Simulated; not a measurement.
Reactions of ClGeH₂I, SMILES `[Cl][GeH2][I]`.

Isolated molecules relaxed with PBE0-D4/def2-TZVP; ΔE leaves out vibrations. CBS: MP2 limit from def2 TZ/QZ plus the TZ coupled-cluster correction, frozen cores. This one scheme is used for every species, atoms too. Functionals use def2-TZVPP. Open shells (•) are unrestricted, without spin–orbit coupling. Spin–orbit coupling would lower the free atoms: a little for Cl; clearly for Ge; strongly for I. Elements past krypton have def2 core potentials. Bonds to Br, Ge, I are less sure, by a few kJ/mol each and by 10 to 20 or more in all where they break to atoms, as the def2 sets lack core-valence functions. Scalar relativity is left out up to krypton. Each species was taken in one conformer, which may not be the lowest.

```json
{"reaction": "`[Cl][GeH2][I]` + H₂ → `[Cl][GeH3]` + HI", "CCSD(T)/CBS(def2) (eV)": "0.67"}
{"reaction": "`[Cl][GeH2][I]` + `NCO[SiH3]` → `[NH2][GeH2][Cl]` + `[SiH3]OCI`", "CCSD(T)/CBS(def2) (eV)": "?"}
{"reaction": "`[Cl][GeH2][I]` + HBr → `[Cl][GeH2][Br]` + HI", "CCSD(T)/CBS(def2) (eV)": "?"}
{"reaction": "`[Cl][GeH2][I]` + H₂O → `[OH][GeH2][I]` + HCl", "CCSD(T)/CBS(def2) (eV)": "0.44"}
{"reaction": "`[Cl][GeH2][I]` → Cl• + Ge• + 2 H• + I•", "CCSD(T)/CBS(def2) (eV)": "12.81"}
{"reaction": "`[Cl][GeH2][I]` + `COC(C)(F)Cl` → `C[O][GeH2][I]` + `CC(F)(Cl)Cl`", "CCSD(T)/CBS(def2) (eV)": "0.78"}
{"reaction": "`[Cl][GeH2][I]` + `CC(C)O[SiH2]Cl` → `Cl[SiH2][O][GeH2][Cl]` + `CC(C)I`", "CCSD(T)/CBS(def2) (eV)": "-0.07"}
{"reaction": "`[Cl][GeH2][I]` → Cl• + `[GeH2][I]`•", "CCSD(T)/CBS(def2) (eV)": "4.26"}
{"reaction": "`[Cl][GeH2][I]` + `[SiH3][SiH2]I` → `[I][GeH2][I]` + `[SiH3][SiH2]Cl`", "CCSD(T)/CBS(def2) (eV)": "-0.16"}
{"reaction": "`[Cl][GeH2][I]` + H–F → `[F][GeH2][I]` + HCl", "CCSD(T)/CBS(def2) (eV)": "?"}
```

Problem. Fill in the missing values. (An estimate is asked.)

Solution. Computed: `[Cl][GeH2][I]` + `NCO[SiH3]` → `[NH2][GeH2][Cl]` + `[SiH3]OCI`: +0.58 eV; `[Cl][GeH2][I]` + HBr → `[Cl][GeH2][Br]` + HI: +0.04 eV; `[Cl][GeH2][I]` + H–F → `[F][GeH2][I]` + HCl: +0.19 eV.

Largest T1 diagnostic: 0.012, for `[GeH2][I]`•.

Wall-clock times of runs on species here (2 to 15 atoms): PBE0-D4/def2-TZVPP single point (24 runs), 0.05 to 17 s each on 2 to 4 threads, plus one NVIDIA H100 GPU for one of the runs; PBE0-D4/def2-TZVP relaxation (24 runs), 0.15 s to 2.9 min each on 2 to 4 threads, plus one NVIDIA H100 GPU for one of the runs; CCSD(T)/def2-TZVPP single point (24 runs), 0.1 s to 11 min each on 2 to 4 threads, plus one NVIDIA H100 GPU for 3 of the runs; PBE0-D4/def2-TZVP vibrational analysis (21 runs), 0.15 s to 8.4 min each on 2 to 4 threads. They ran on various AMD EPYC, Arm Neoverse and Intel Xeon processors (where recorded). Some hosts and some GPUs were shared, and the program was a development build.
